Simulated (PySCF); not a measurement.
C2H7N2, SMILES [NH]CCN (connectivity only; charge and spin as stated), charge -1, multiplicity 1.

Coordinates come from a PBE-D3(BJ)/def2-SVPD optimisation. The multiplicity is an assumed one; no other spin state was optimised. The isomer is the one that the SMILES or the coordinates give; other isomers of the formula were not compared. One conformer was computed; it need not be the lowest.

These are PySCF with CAM-B3LYP/def2-SVPD values and carry that method's errors.

Isolated molecule, no solvent.

| Property | Value |
|---|---|
| total energy | -189.64670 hartree |
| highest occupied level | -0.04 eV |
| lowest empty level | 5.24 eV |
| orbital gap | 5.28 eV |
| dipole moment about the centre of nuclear charge | 6.84 D |
| mean static polarisability | 63.1 bohr³ (9.35 Å³) |
| polarisability, principal values | 53.4, 62.2, 73.7 bohr³ |
